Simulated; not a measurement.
The numbers below are computed, except where a source is named.
Excited configurations of neutral plutonium: one electron is placed in a higher orbital outside [Rn] 5f6 7s1. The ground configuration is [Rn] 5f6 7s2. Code: a radial shooting solver on a logarithmic mesh with Libxc functionals. Model: Dirac Kohn-Sham, PBE, spin-unpolarised, spherical densities, point nucleus; open shells are shared between the two j in proportion to 2j + 1. Excitation = E - E(ground); binding = E(ion) - E, where the ion is the core of charge +1; n* = 1/sqrt(2 binding) in atomic units, and the quantum defect is n - n*. Eigenvalue and <r> are those of j = l + 1/2.

outer orbital  excitation (eV)  binding (eV)     n*  quantum defect  <r> (bohr)
6d                       2.544         3.805  1.891           4.109       4.085
6f                       5.422         0.927  3.830           2.170       16.88
7p                       2.955         3.394  2.002           4.998       6.268
7d                       4.907         1.442  3.072           3.928       12.15
7f                       5.700         0.649  4.578           2.422       28.43

The Delta-SCF ionisation energy is 6.349 eV (NIST Atomic Spectra Database: 6.026 eV, measured). Self-interaction in the functional shifts the binding energies and quantum defects, so they are the method's values and not measured ones. Spin polarisation and multiplet splitting are left out, so open shells lie too high by an amount that depends on their filling. Sharing an open shell by 2j + 1 raises it above the true ground level by a part of the spin-orbit splitting, which enters the differences from NIST.

Beside tabulated values, note that spin-unpolarised runs miss the spin-polarisation part of the exchange energy of open shells.

Timing: 7 timed runs behind this took 0.24 to 0.52 s of wall time each (median 0.27 s), on one thread (processor not recorded).
